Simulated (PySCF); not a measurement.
**$^{33}$S chemical shifts**

[PySCF 2.14.0 with density-fitted response routines: shieldings: GIAO PBE0/pcSseg-1; GFN2-xTB geometry; equivalent nuclei averaged; a single conformation; non-relativistic Hamiltonian; no solvent]

Shieldings were converted by a linear fit to measured shifts: $^{33}$S: δ = 158.28 − 0.937σ (rms 33.3 ppm, 20 shifts vs sulfate, solution or neat liquid). A few per cent of atoms miss by over 2 rms, more outside the fitted compound classes.

(1) Give the $^{33}$S shifts of `CC(=O)[SiH2][C@H]([SiH3])S[SiH3]`.

(2) Order these by $^{33}$S shift, lowest first.
A. C[SiH2][Si@@H](O)SC
B. CC(=S)C(F)F
C. C[SiH](C)P1CCSCC1
D. CS/C(F)=C/F
E. COC[SiH2]S[SiH3]
F. CCP1(=S)CC[SiH2]CC1

Results:

(1) 
```json
{"compound": "CC(=O)[SiH2][C@H]([SiH3])S[SiH3]", "environment": "sulfur bonded to C, Si", "δ (ppm)": "-461"}
```

(2) E (-635 ppm, sulfur bonded to 2 Si), F (-592 ppm, sulfur bonded to P), A (-493 ppm, sulfur bonded to C, Si), D (-337 ppm, sulfide sulfur), C (-289 ppm, sulfide sulfur), B (733 ppm, thione sulfur).

Time and hardware: 7 timed runs behind this (PBE0/pcSseg-1 NMR shielding; inputs of 10 to 24 atoms) took 12 s to 2.8 min of wall time each (median 24 s), on one thread of various Arm Neoverse and Intel Xeon processors (where recorded). Some hosts were shared with other jobs.
